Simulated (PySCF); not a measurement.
NICS in isomers of C7H9P.

NICS = −σ at a ghost point: NICS(0) at the centroid of the ring atoms, NICS(1) 1 Å to either side along the normal of their mean plane, zz for the tensor component along that normal. Level: GIAO PBE0/pcSseg-1 (PySCF, non-relativistic, gas phase) on the GFN2-xTB geometries, one conformer each. Atom numbers follow the mapped SMILES.

Problem. Order these rings by mean NICS(1)zz, lowest (most negative) first (ppm).
A. ring C3–C4–C5–P6–C8 in `[CH2:1]=[CH:2][c:3]1[cH:4][cH:5][p:6]([CH3:7])[cH:8]1`
B. ring C3–C4–C5–C6–P8 in `[CH2:1]=[CH:2][c:3]1[cH:4][cH:5][c:6]([CH3:7])[pH:8]1`
C. ring C6–C7–C8 in `[CH2:1]=[CH:2][CH:3]=[C:4]=[P:5][CH:6]1[CH2:7][CH2:8]1`
D. ring C3–C4–C5–C6–C7–P8 in `[CH3:1][CH2:2][c:3]1[cH:4][cH:5][cH:6][cH:7][p:8]1`
E. ring C3–C4–P5–C6–C7 in `[CH2:1]=[CH:2][c:3]1[cH:4][pH:5][cH:6][c:7]1[CH3:8]`
F. ring C3–C4–C5–C6–C7–C8 in `[CH3:1][PH:2][c:3]1[cH:4][cH:5][cH:6][cH:7][cH:8]1`

Solution. F (-28.2), D (-26.4), C (-24.4), E (-12.4), A (-11.2), B (-6.3).

```tsv
SMILES	ring	NICS(0)	NICS(1)	NICS(1)zz	HOMA	rms pucker (Å)	ring atoms with four or more neighbours
CPc1ccccc1	6-membered carbocycle; formal bonds all aromatic	-8.2	-11.2	-28.2	1.00	0.00	0
CCc1ccccp1	6-membered ring with P; formal bonds all aromatic	-7.5	-10.6	-26.4	0.92	0.00	0
C=CC=C=PC1CC1	3-membered carbocycle; formal bonds all single	-44.8	-8.8	-24.4	–	0.00	3
C=Cc1c[pH]cc1C	5-membered ring with P; bonds drawn aromatic by RDKit's count	-4.5	-6.3	-12.4	0.14	0.04	0
C=Cc1ccp(C)c1	5-membered ring with P; bonds drawn aromatic by RDKit's count	-4.0	-6.0	-11.2	0.14	0.05	0
C=Cc1ccc(C)[pH]1	5-membered ring with P; bonds drawn aromatic by RDKit's count	-2.1	-4.3	-6.3	0.03	0.04	0
```

NICS(0) gives another order. The isotropic NICS(1) gives the same order. Over the 5 rings with a HOMA value its correlation coefficient with NICS(1)zz is -0.99. HOMA uses Krygowski's 1993 parameters; it is left out where a ring has a four-coordinate atom, a triple bond, no multiple bond or a kind of bond without parameters. NICS(1) and NICS(1)zz are means over the two faces.

Cost: 6 timed runs behind this (PBE0/pcSseg-1 NMR shielding; inputs of 17 atoms) took 18 to 74 s of wall time each (median 36 s), on one thread of AMD EPYC 9R45 or Intel Xeon Platinum 8488C (where recorded). Some machines were shared, so the times are rough.
